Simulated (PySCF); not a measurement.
# CmH from Hartree–Fock to correlated methods

State: octet, about 7.1 electrons in the 5f shell (Mulliken). Set-up: basis Cm ANO-RCC-VDZP, H ANO-RCC-VDZP; spin-free X2C with a Gaussian nucleus; PySCF 2.14. De refers to Cm (5f7 6d1 7s2) + H in their high-spin ground configurations, without counterpoise correction. The functionals are run spin-unrestricted. A positive dipole means Cm(−)H(+).

```
       Level  Re (Å)  ωe (cm⁻¹)  De (eV)  μ (D)
        ROHF   2.048       1418      n/a  -2.41
    ROHF-MP2   1.951       1529      n/a    n/a
ROHF-SCS-MP2   1.971       1502      n/a    n/a
   ROHF-CCSD   1.982       1481     2.76    n/a
ROHF-CCSD(T)   1.979       1480     2.81    n/a
         PBE   1.981       1390     3.04  -2.14
        TPSS   1.978       1433     3.15  -2.20
      r²SCAN   1.963       1466     2.79  -2.00
       M06-L   1.994       1427     2.97  -2.08
        PBE0   1.971       1468     2.72  -2.08
       HSE06   1.975       1463     2.72  -2.11
```

The bond length runs from 1.951 Å (ROHF-MP2) to 2.048 Å (ROHF). De spans 2.72 eV (HSE06, range-separated hybrid) to 3.15 eV (TPSS, meta-GGA).

Correlated steps freeze 34 core orbitals. Correlated levels converge slowly with the basis: in double zeta they bind strong bonds too weakly, by up to about 1 eV, and carry superposition errors of some tenths. These are scalar-relativistic numbers at best; spin–orbit coupling would shift them, the dissociation energy most. With d or f electrons several states lie close, and the lowest PBE0 determinant need not be the measured ground state.

The whole job (state search and all levels along the bond) took about 28 min on 2 threads of Arm Neoverse V1 (shared host), peak memory 2.1 GiB.
